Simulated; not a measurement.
**Telling isomers of C3H6BO+ apart by their spectra**

These gas-phase data were calculated for one isomer of C3H6BO+ at PBE0-D3(BJ)/def2-SVP (harmonic, unscaled wavenumbers; equilibrium rotational constants with average atomic masses):

```
rotational constants            : 8.273, 7.581, 4.061 GHz
all wavenumbers above 1500 cm⁻¹ : 3771, 3270, 3225, 3178, 3101, 2780, 1634
```

Candidates:

(1) `B1CCC=[O+]1`, a singlet
(2) `B1C=CC[OH+]1`, a singlet

Q: Which candidate do the data belong to?

A: Candidate (2). The band at 3771 cm⁻¹ lies where the O–H stretch is expected; (1) has no mode between 3300 and 4000 cm⁻¹.

The same quantities for all candidates:

```tsv
	rotational constants (GHz)	wavenumbers above 1500 cm⁻¹	E above the lowest, PBE0-D3(BJ)/def2-SVP (kcal/mol)
(1)	8.301, 7.465, 4.126	3194, 3122, 3080, 3060, 3031, 2796, 1608	0.0
(2)	8.273, 7.581, 4.061	3771, 3270, 3225, 3178, 3101, 2780, 1634	5.1
```

Harmonic stretches to hydrogen usually lie a few per cent above observed fundamentals. Each candidate is one conformer. Programs: an electronic-structure code.

Timing: 4 timed runs behind this (inputs of 11 atoms) took 31 s to 5 min of wall time each, on 2 threads of Intel Xeon at 2.5 GHz (Skylake/Cascade Lake). The hosts were shared with other jobs. The program was a development build.
